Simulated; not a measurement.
Problem. Ionisation ladder of actinium, from Ac XXIII to Ac XLIV. Each ion is in the ground configuration listed by NIST, and IE = E(next ion) - E(this ion). All-electron calculation, Dirac Kohn-Sham, BLYP, spin-unpolarised, spherical densities, finite nucleus; open shells fill j = l - 1/2 first; Fermi nuclear charge, rms radius 5.6697 fm. Program: a radial shooting solver on a logarithmic mesh with Libxc functionals.

| species | configuration | IE, Delta-SCF (eV) | -e(HOMO) (eV) | HOMO | <r> HOMO (bohr) |
|---|---|---|---|---|---|
| Ac XXIII | [Kr] 4d10 4f14 5s2 5p5 | 622.07 | 606.97 | 5p3/2 | 0.752 |
| Ac XXIV | [Kr] 4d10 4f14 5s2 5p4 | 652.45 | 637.21 | 5p3/2 | 0.746 |
| Ac XXV | [Kr] 4d10 4f14 5s2 5p3 | ? | 667.73 | 5p3/2 | 0.740 |
| Ac XXVI | [Kr] 4d10 4f14 5s2 5p2 | 771.47 | 754.77 | 5p1/2 | 0.681 |
| Ac XXVII | [Kr] 4d10 4f14 5s2 5p1 | 805.03 | 788.21 | 5p1/2 | 0.676 |
| Ac XXVIII | [Kr] 4d10 4f14 5s2 | 899.91 | 882.57 | 5s1/2 | 0.655 |
| Ac XXIX | [Kr] 4d10 4f14 5s1 | 934.81 | 917.29 | 5s1/2 | 0.651 |
| Ac XXX | [Kr] 4d10 4f14 | 1086.5 | 1057.3 | 4f7/2 | 0.363 |
| Ac XXXI | [Kr] 4d10 4f13 | 1145.7 | 1115.9 | 4f7/2 | 0.359 |
| Ac XXXII | [Kr] 4d10 4f12 | 1206.0 | 1175.7 | 4f7/2 | 0.355 |
| Ac XXXIII | [Kr] 4d10 4f11 | 1267.5 | 1236.6 | 4f7/2 | 0.350 |
| Ac XXXIV | [Kr] 4d10 4f10 | 1330.0 | 1298.5 | 4f7/2 | 0.346 |
| Ac XXXV | [Kr] 4d10 4f9 | ? | 1361.6 | 4f7/2 | 0.343 |
| Ac XXXVI | [Kr] 4d10 4f8 | 1458.3 | 1425.8 | 4f7/2 | 0.339 |
| Ac XXXVII | [Kr] 4d10 4f7 | 1524.0 | 1491.0 | 4f7/2 | 0.335 |
| Ac XXXVIII | [Kr] 4d10 4f6 | ? | 1569.2 | 4f5/2 | 0.328 |
| Ac XXXIX | [Kr] 4d10 4f5 | 1671.5 | 1637.1 | 4f5/2 | 0.325 |
| Ac XL | [Kr] 4d10 4f4 | ? | 1706.1 | 4f5/2 | 0.321 |
| Ac XLI | [Kr] 4d10 4f3 | 1811.6 | 1776.1 | 4f5/2 | 0.318 |
| Ac XLII | [Kr] 4d10 4f2 | 1883.1 | 1847.2 | 4f5/2 | 0.315 |
| Ac XLIII | [Kr] 4d10 4f1 | 1955.7 | 1919.3 | 4f5/2 | 0.312 |
| Ac XLIV | [Kr] 4d10 | 2298.7 | 2265.0 | 4d5/2 | 0.338 |

Estimate the withheld Delta-SCF values.

Solution. Ac XXV: 683.09 eV (NIST 710); Ac XXXV: 1393.6 eV (NIST 1380); Ac XXXVIII: 1603.1 eV (NIST 1610); Ac XL: 1741.0 eV (NIST 1750).

Beside tabulated values, note that spin-unpolarised runs miss the spin-polarisation part of the exchange energy of open shells.

Timing: 23 timed runs behind this took 0.11 to 0.16 s of wall time each (median 0.13 s), on one thread (processor not recorded).
